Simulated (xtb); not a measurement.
xtb input (GFN1-xTB):

```bash
xtb mol.xyz --gfn 1 --sp --chrg 1 --uhf 1
```
mol.xyz:
```
3

F     -0.00000000    -0.00000000    -1.20332382
B      0.00000000     0.00000000     0.02582666
O      0.00000000     0.00000000     1.33759763
```

Output:

```
-----------------------------------------------------------
     |                   =====================                   |
     |                           x T B                           |
     |                   =====================                   |
     |                         S. Grimme                         |
     |          Mulliken Center for Theoretical Chemistry        |
     |                    University of Bonn                     |
      -----------------------------------------------------------

   xtb is free software: you can redistribute it and/or modify it under
   the terms of the GNU Lesser General Public License as published by
   the Free Software Foundation, either version 3 of the License, or
   (at your option) any later version.

   xtb is distributed in the hope that it will be useful,
   but WITHOUT ANY WARRANTY; without even the implied warranty of
   MERCHANTABILITY or FITNESS FOR A PARTICULAR PURPOSE.  See the
   GNU Lesser General Public License for more details.

   Cite this work as:
   * C. Bannwarth, E. Caldeweyher, S. Ehlert, A. Hansen, P. Pracht,
     J. Seibert, S. Spicher, S. Grimme, WIREs Comput. Mol. Sci., 2020, 11,
     e01493. DOI: 10.1002/wcms.1493

   for GFN2-xTB:
   * C. Bannwarth, S. Ehlert and S. Grimme., J. Chem. Theory Comput., 2019,
     15, 1652-1671. DOI: 10.1021/acs.jctc.8b01176
   for GFN1-xTB:
   * S. Grimme, C. Bannwarth, P. Shushkov, J. Chem. Theory Comput., 2017,
     13, 1989-2009. DOI: 10.1021/acs.jctc.7b00118
   for GFN0-xTB:
   * P. Pracht, E. Caldeweyher, S. Ehlert, S. Grimme, ChemRxiv, 2019, preprint.
     DOI: 10.26434/chemrxiv.8326202.v1
   for GFN-FF:
   * S. Spicher and S. Grimme, Angew. Chem. Int. Ed., 2020, 59, 15665-15673.
     DOI: 10.1002/anie.202004239

   for ALPB and GBSA implicit solvation:
   * S. Ehlert, M. Stahn, S. Spicher, S. Grimme, J. Chem. Theory Comput.,
     2021, 17, 4250-4261. DOI: 10.1021/acs.jctc.1c00471

   for ddCOSMO and CPCM-X implicit solvation:
   * M. Stahn, S. Ehlert, S. Grimme, J. Phys. Chem. A,
     2023, XX, XXXX-XXXX. DOI: 10.1021/acs.jpca.3c04382

   for DFT-D4:
   * E. Caldeweyher, C. Bannwarth and S. Grimme, J. Chem. Phys., 2017,
     147, 034112. DOI: 10.1063/1.4993215
   * E. Caldeweyher, S. Ehlert, A. Hansen, H. Neugebauer, S. Spicher,
     C. Bannwarth and S. Grimme, J. Chem. Phys., 2019, 150, 154122.
     DOI: 10.1063/1.5090222
   * E. Caldeweyher, J.-M. Mewes, S. Ehlert and S. Grimme, Phys. Chem. Chem. Phys.
     2020, 22, 8499-8512. DOI: 10.1039/D0CP00502A

   for sTDA-xTB:
   * S. Grimme and C. Bannwarth, J. Chem. Phys., 2016, 145, 054103.
     DOI: 10.1063/1.4959605

   in the mass-spec context:
   * V. Asgeirsson, C. Bauer and S. Grimme, Chem. Sci., 2017, 8, 4879.
     DOI: 10.1039/c7sc00601b
   * J. Koopman and S. Grimme, ACS Omega 2019, 4, 12, 15120-15133.
     DOI: 10.1021/acsomega.9b02011

   for metadynamics refer to:
   * S. Grimme, J. Chem. Theory Comput., 2019, 155, 2847-2862
     DOI: 10.1021/acs.jctc.9b00143

   for SPH calculations refer to:
   * S. Spicher and S. Grimme, J. Chem. Theory Comput., 2021, 17, 1701-1714
     DOI: 10.1021/acs.jctc.0c01306

   for ONIOM refer to:
   * C. Plett, A. Katbashev, S. Ehlert, S. Grimme, M. Bursch,
     Phys. Chem. Chem. Phys., 2023, 25, 17860-17868. DOI: 10.1039/D3CP02178E

   for DIPRO refer to:
   * J. Kohn, N. Gildemeister, S. Grimme, D. Fazzi, A. Hansen,
     J. Chem. Phys., 2023, just accepted.

   for PTB refer to:
   * S. Grimme, M. Mueller, A. Hansen, J. Chem. Phys., 2023, 158, 124111.
     DOI: 10.1063/5.0137838

   with help from (in alphabetical order)
   P. Atkinson, C. Bannwarth, F. Bohle, G. Brandenburg, E. Caldeweyher
   M. Checinski, S. Dohm, S. Ehlert, S. Ehrlich, I. Gerasimov, C. Hölzer
   A. Katbashev, J. Kohn, J. Koopman, C. Lavigne, S. Lehtola, F. März, M. Müller,
   F. Musil, H. Neugebauer, J. Pisarek, C. Plett, P. Pracht, F. Pultar,
   J. Seibert, P. Shushkov, S. Spicher, M. Stahn, M. Steiner, T. Strunk,
   J. Stückrath, T. Rose, and J. Unsleber

   ID    Z sym.   atoms
    1    9 F      1
    2    5 B      2
    3    8 O      3

           -------------------------------------------------
          |                Calculation Setup                |
           -------------------------------------------------

           -------------------------------------------------
          |                 G F N 1 - x T B                 |
           -------------------------------------------------

        Reference                      10.1021/acs.jctc.7b00118
      * Hamiltonian:
        H0-scaling (s, p, d)           1.850000    2.250000    2.000000
        zeta-weighting                 0.000000
      * Dispersion:
        s8                             2.400000
        a1                             0.630000
        a2                             5.000000
        s9                             0.000000
      * Repulsion:
        kExp                           1.500000
        rExp                           1.000000
      * Coulomb:
        alpha                          2.000000
        third order                    atomic
        anisotropic                    false
      * Halogen bond correction:
        rad-scale                      1.300000
        damping                        0.440000

          ...................................................
          :                      SETUP                      :
          :.................................................:
          :  # basis functions                  12          :
          :  # atomic orbitals                  12          :
          :  # shells                            6          :
          :  # electrons                        15          :
          :  # halogen bonds                     0          :
          :  max. iterations                   250          :
          :  Hamiltonian                  GFN1-xTB          :
          :  restarted?                      false          :
          :  GBSA solvation                  false          :
          :  PC potential                    false          :
          :  electronic temp.          300.0000000     K    :
          :  accuracy                    1.0000000          :
          :  -> integral cutoff          0.2500000E+02      :
          :  -> integral neglect         0.1000000E-07      :
          :  -> SCF convergence          0.1000000E-05 Eh   :
          :  -> wf. convergence          0.2000000E-04 e    :
          :  Broyden damping             0.4000000          :
          :  net charge                          1          :
          :  unpaired electrons                  1          :
          ...................................................

 iter      E             dE          RMSdq      gap      omega  full diag
   1    -10.5378692 -0.105379E+02  0.719E+00   11.72       0.0  T
   2    -10.5997236 -0.618544E-01  0.466E+00    9.07       1.0  T
   3    -10.6083981 -0.867448E-02  0.291E+00    9.70       1.0  T
   4    -10.5837575  0.246406E-01  0.271E+00    9.79       1.0  T
   5    -10.6263477 -0.425902E-01  0.765E-01    9.48       1.0  T
   6    -10.6293804 -0.303271E-02  0.269E-01    9.63       1.0  T
   7    -10.6296922 -0.311755E-03  0.139E-01    9.64       1.0  T
   8    -10.6297958 -0.103612E-03  0.103E-02    9.66       5.6  T
   9    -10.6297964 -0.581624E-06  0.206E-03    9.66      28.1  T
  10    -10.6297964 -0.238870E-07  0.248E-04    9.66     233.2  T
  11    -10.6297964 -0.381897E-09  0.348E-06    9.66   16591.1  T
  12    -10.6297964 -0.101252E-12  0.362E-08    9.66  100000.0  T

   *** convergence criteria satisfied after 12 iterations ***

         #    Occupation            Energy/Eh            Energy/eV
      -------------------------------------------------------------
         1        2.0000           -1.3057774             -35.5320
         2        2.0000           -1.1773829             -32.0382
         3        2.0000           -1.0401618             -28.3042
         4        2.0000           -1.0097131             -27.4757
         5        2.0000           -1.0097131             -27.4757
         6        2.0000           -0.9836621             -26.7668
         7        1.5000           -0.9515459             -25.8929
         8        1.5000           -0.9515459             -25.8929 (HOMO)
         9                         -0.5964341             -16.2298 (LUMO)
        10                         -0.5964341             -16.2298
        11                         -0.4172644             -11.3543
        12                          0.5748213              15.6417
      -------------------------------------------------------------
                  HL-Gap            0.3551117 Eh            9.6631 eV
             Fermi-level           -0.8627679 Eh          -23.4771 eV

 SCC (total)                   0 d,  0 h,  0 min,  0.003 sec
 SCC setup                      ...        0 min,  0.000 sec (  4.350%)
 Dispersion                     ...        0 min,  0.000 sec (  2.536%)
 classical contributions        ...        0 min,  0.000 sec (  1.358%)
 integral evaluation            ...        0 min,  0.000 sec ( 17.344%)
 iterations                     ...        0 min,  0.001 sec ( 46.194%)
 molecular gradient             ...        0 min,  0.001 sec ( 18.439%)
 printout                       ...        0 min,  0.000 sec (  9.107%)

         :::::::::::::::::::::::::::::::::::::::::::::::::::::
         ::                     SUMMARY                     ::
         :::::::::::::::::::::::::::::::::::::::::::::::::::::
         :: total energy             -10.563449259885 Eh    ::
         :: gradient norm              0.127456688750 Eh/a0 ::
         :: HOMO-LUMO gap              9.663082210621 eV    ::
         ::.................................................::
         :: SCC energy               -10.629796412565 Eh    ::
         :: -> electrostatic           0.209469908336 Eh    ::
         :: repulsion energy           0.066666234296 Eh    ::
         :: dispersion energy         -0.000319081617 Eh    ::
         :: halogen bond corr.         0.000000000000 Eh    ::
         :: add. restraining           0.000000000000 Eh    ::
         :: total charge               1.000000000000 e     ::
         :::::::::::::::::::::::::::::::::::::::::::::::::::::

           -------------------------------------------------
          |                Property Printout                |
           -------------------------------------------------

    * Orbital Energies and Occupations

         #    Occupation            Energy/Eh            Energy/eV
      -------------------------------------------------------------
         1        2.0000           -1.3057774             -35.5320
         2        2.0000           -1.1773829             -32.0382
         3        2.0000           -1.0401618             -28.3042
         4        2.0000           -1.0097131             -27.4757
         5        2.0000           -1.0097131             -27.4757
         6        2.0000           -0.9836621             -26.7668
         7        1.5000           -0.9515459             -25.8929
         8        1.5000           -0.9515459             -25.8929 (HOMO)
         9                         -0.5964341             -16.2298 (LUMO)
        10                         -0.5964341             -16.2298
        11                         -0.4172644             -11.3543
        12                          0.5748213              15.6417
      -------------------------------------------------------------
                  HL-Gap            0.3551117 Eh            9.6631 eV
             Fermi-level           -0.8627679 Eh          -23.4771 eV

  Mulliken/CM5 charges         n(s)   n(p)   n(d)
     1F     0.06529  0.13355   1.785  5.150  0.000
     2B     0.96059  0.85846   0.724  1.315  0.000
     3O    -0.02588  0.00800   1.779  4.247  0.000
Note: The following floating-point exceptions are signalling: IEEE_DENORMAL
normal termination of xtb

Wiberg/Mayer (AO) data.
largest (>0.10) Wiberg bond orders for each atom

 ---------------------------------------------------------------------------
     #   Z sym  total        # sym  WBO       # sym  WBO       # sym  WBO
 ---------------------------------------------------------------------------
     1   9 F    1.485 --     2 B    1.381     3 O    0.105
     2   5 B    2.909 --     3 O    1.528     1 F    1.381
     3   8 O    1.633 --     2 B    1.528     1 F    0.105
 ---------------------------------------------------------------------------

Topologies differ in total number of bonds
Writing topology from bond orders to xtbtopo.mol

 dipole moment from electron density (au)
     X       Y       Z
   0.0000  -0.0000  -0.3969  total (Debye):    1.009

           -------------------------------------------------
          | TOTAL ENERGY              -10.563449259885 Eh   |
          | GRADIENT NORM               0.127456688750 Eh/α |
          | HOMO-LUMO GAP               9.663082210621 eV   |
           -------------------------------------------------

------------------------------------------------------------------------
------------------------------------------------------------------------
 total:
 SCF:
```
